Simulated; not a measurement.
Reactions of `CC(C)(F)F`.

Computed with an electronic-structure code on PBE0-D4/def2-TZVP structures; ΔE is electronic, products minus reactants. CBS: MP2 limit from def2 TZ/QZ plus the TZ coupled-cluster correction, frozen cores. This one scheme is used for every species. DFT in def2-TZVPP. Elements past krypton have def2 core potentials. For In outer-core shells are correlated without core-valence functions, which leaves a few kJ/mol of doubt a bond. One conformer a species, not always the lowest.

| reaction | CCSD(T)/CBS(def2) (kJ/mol) |
| --- | --- |
| `CC(C)(F)F` + CH₄ → `CC(C)(C)F` + H–F | -4 |
| `CC(C)(F)F` + `[OH][InH][Cl]` → `C[O][InH][Cl]` + `CC(F)F` | 88 |
| `CC(C)(F)F` + `OB(O)O[SiH3]` → `COB(O)O[SiH3]` + `CC(F)F` | ? |
| `CC(C)(F)F` + `C[SiH](O)O` → `CC[SiH](O)O` + `CC(F)F` | 39 |

(1) Fill in the missing values. (Best estimate.)

Largest T1 diagnostic: 0.016, for `C[O][InH][Cl]`.

Answers

(1) The calculation gave: `CC(C)(F)F` + `OB(O)O[SiH3]` → `COB(O)O[SiH3]` + `CC(F)F`: +94.7 kJ/mol.

Wall-clock times of runs on species here: PBE0-D4/def2-TZVP vibrational analysis (10 runs), 1.2 s to 3.3 min each. They ran on 2 to 4 threads of various AMD EPYC and Arm Neoverse processors (where recorded). Some shared hosts; development build.
